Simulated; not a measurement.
Gas-phase electronic energies from the program, PBE0-D4/def2-TZVP geometries. CCSD(T)/CBS adds triple-zeta CCSD(T) − MP2 to the extrapolated MP2 energy (def2 sets, frozen cores). This one scheme is used for every species. Each species was taken in one conformer, which may not be the lowest.

`C[SiH2]F` + `BC(=C)O` → `BC(=C)O[SiH2]F` + CH₄  (ligand exchange at the Si–C bond)

```json
{"species": "`C[SiH2]F`", "HF/def2-TZVPP energy (Eh)": "-429.29895"}
{"species": "`BC(=C)O`", "HF/def2-TZVPP energy (Eh)": "-178.22328"}
{"species": "`BC(=C)O[SiH2]F`", "HF/def2-TZVPP energy (Eh)": "-567.34882"}
{"species": "CH₄", "HF/def2-TZVPP energy (Eh)": "-40.21433"}
```

Problem. Work out ΔE.

Solution. ΔE = (-567.34882) + (-40.21433) − (-429.29895) − (-178.22328) = -0.04092 Eh = -25.7 kcal/mol. CCSD(T)/CBS gives -23.4 kcal/mol.

Largest T1 diagnostic among the species: 0.013.

The D4 term adds −1.4 kcal/mol with B3LYP and −0.8 kcal/mol with PBE0; it sums over pairs of atoms, weighted by their polarisabilities, and B3LYP, whose exchange is more repulsive, gets the larger term. From PBE to PBE0 (25 % exact exchange), in def2-TZVPP and without D4, ΔE moves by −1.1 kcal/mol.

B3LYP here is the variant with VWN-RPA as its local correlation; programs differ in this.

Wall times of runs on species here: CCSD(T)/def2-TZVPP single point (4 runs), 0.55 s to 3.8 min each. They ran on 2 to 4 threads of various AMD EPYC, Arm Neoverse and Intel Xeon processors (where recorded), plus one NVIDIA H100 GPU for one of the runs. Some shared hosts and GPUs; development build.
